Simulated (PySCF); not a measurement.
**Ds⁶⁴⁺ (darmstadtium, charge +64) across methods**

[Kr] 4d10, closed-shell 1S. All numbers are calculated (PySCF 2.14, no relativity, point nucleus, in an uncontracted even-tempered set (17 s from 11 bohr⁻², ratio 2.5; 11 p from 14 bohr⁻², ratio 2.5; 8 d from 14 bohr⁻², ratio 2.5; 4 f from 66 bohr⁻², ratio 2.7; 3 g from 99 bohr⁻², ratio 2.7)).

```tsv
method	E (hartree)	mean ε 4s (eV)	mean ε 4p (eV)	mean ε 4d (eV)	Σ⟨r²⟩ (bohr²)	⟨S²⟩
UHF	-35978.39324	-5087.7	-4917.8	-4605.2	1.726	0.000
r2SCAN	-35980.50	-5016.1	-4855.2	-4561.4	1.726	0.000
BHandHLYP	-35981.27	-5045.4	-4881.9	-4582.0	1.726	0.000
r2SCAN0	-35980.71	-5034.3	-4871.2	-4572.8	1.726	0.000
LDA	-35966.58	-4999.9	-4843.5	-4557.0	1.726	0.000
PBE0	-35980.23	-5024.3	-4863.9	-4570.2	1.725	0.000
PBE	-35979.87	-5002.4	-4845.1	-4557.7	1.725	0.000
```

A non-relativistic calculation at this Z misses sizeable relativistic shifts. Spin-orbit coupling, which splits the p, d and f shells strongly at this Z, is absent.
